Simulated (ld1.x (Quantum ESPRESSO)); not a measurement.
# PBE TM dataset for Lr, scalar-relativistic all-electron reference.

| Property | Result |
| --- | --- |
| Element | Lr (Z = 103) |
| Generator | ld1.x (Quantum ESPRESSO) 7.5 |
| Type | norm-conserving Troullier–Martins (Kleinman–Bylander form) |
| Functional | PBE |
| Relativity | scalar-relativistic |
| Frozen core | [Xe] 4f14 5d10 |
| Valence charge | 25 |
| Reference configuration | 5f14 6s2 6p6 6d0 7s2 7p1 |
| Partial waves | 6s (bound): rc 1.90 bohr; 6p (bound): rc 2.60 bohr; 5f (bound): rc 0.35 bohr; 6d (bound, empty): rc 3.10 bohr |
| Local potential | the d channel |
| Core correction | none |

Occupied shells without a wave of their own: 7p, 7s. They enter only through the test configuration that unscreens the potential.

All-electron outer shells of the reference configuration (PBE, scalar-relativistic, ld1.x):

```csv
shell,level (eV),outermost node (bohr),outermost maximum (bohr)
5p,-321.88,0.34,0.58
5d,-160.60,0.36,0.64
6s,-73.69,0.62,1.07
6p,-32.35,0.72,1.32
5f,-14.33,0.35,0.76
7s,-6.57,1.40,2.83
6d,-2.95,0.86,2.02
7p,-1.90,1.84,4.27
```

Question: Does this generation succeed?

Answer: No. ld1.x (Quantum ESPRESSO) 7.5 stopped with "run_pseudo: Errors in PS-KS equation": the pseudo-atom solver did not find the valence states with the expected number of nodes, which is the usual sign of a ghost state. Before that it printed "Warning: n=4, l=3 expected 0 nodes, found 2".

Timing: the calculation behind this lasted 0.7 s of wall time on one thread (processor not recorded).
